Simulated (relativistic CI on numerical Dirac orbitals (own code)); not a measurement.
Radial Dirac CI calculation of K12+.

Command:

```sh
python run_levels.py task.json out
```

Input:

```
atom K  Z=19  charge=12  electrons=7
nucleus A=39  rms_radius_fm=3.4349
hamiltonian dirac-coulomb  breit=on  qed=on  c_scale=1
orbitals kli  potential=per-configuration
slater_scale 1
correlation none
mixing on
grid step=0.0125 r_max=7.7
scf mixing=0.4 start=green max_iterations=150 tolerance=2e-08 node_fill=0.01
configurations
  [He] 2s2 2p3
  [He] 2s 2p4
end
```

Output:

```
SCF 1: [He] 2s2 2p3
 iter      energy (Ha)   residual   last orbital (Ha)
    1      -507.077355   1.71e+00    -35.28636
    2      -509.489104   9.74e-01    -31.08843
    3      -510.678528   2.33e-02    -26.05546
    4      -510.679030   1.17e-02    -26.11253
    5      -510.679178   1.01e-04    -26.04498
    6      -510.679179   7.33e-05    -26.04537
    7      -510.679180   7.65e-07    -26.04521
    8      -510.679180   1.17e-07    -26.04521
    9      -510.679180   1.04e-09    -26.04521
SCF 2: [He] 2s 2p4
 iter      energy (Ha)   residual   last orbital (Ha)
    1      -504.213205   1.78e+00    -35.28636
    2      -506.940249   1.01e+00    -30.89939
    3      -508.271414   3.40e-02    -25.66776
    4      -508.272729   1.54e-02    -25.78281
    5      -508.273071   1.10e-04    -25.69650
    6      -508.273072   1.07e-04    -25.69740
    7      -508.273072   1.16e-06    -25.69703
    8      -508.273072   1.32e-07    -25.69702
    9      -508.273072   4.39e-09    -25.69702
orbital energies (Ha): 1s -148.3809  2s -28.2725  2p1/2 -26.1774  2p3/2 -26.0452
configuration averages (Ha): Dirac-Coulomb, Breit, QED
  2s2 2p3                       -510.679180    0.129548    0.105870
  2s 2p4                        -508.273072    0.130916    0.100851
levels: no., configuration, term, J, E (cm-1), weight
   1 2s2 2p3                4S*  3/2              0.0  0.99
   2 2s2 2p3                2D*  3/2         105293.8  0.94
   3 2s2 2p3                2D*  5/2         109173.5  1.00
   4 2s2 2p3                2P*  1/2         182447.3  1.00
   5 2s2 2p3                2P*  3/2         188833.8  0.93
   6 2s 2p4                 4P   5/2         479544.9  1.00
   7 2s 2p4                 4P   3/2         495248.8  1.00
   8 2s 2p4                 4P   1/2         502779.3  0.99
   9 2s 2p4                 2D   3/2         672393.6  0.99
  10 2s 2p4                 2D   5/2         673346.9  1.00
  11 2s 2p4                 2S   1/2         779238.4  0.94
  12 2s 2p4                 2P   3/2         819984.3  0.99
  13 2s 2p4                 2P   1/2         840446.4  0.94
lowest total energy -510.944156 Ha
end: converged
```

Against the reference input this run has: node fill of the KLI weights 0.01. The reference run ends at -510.944106 Ha with Breit and QED terms.
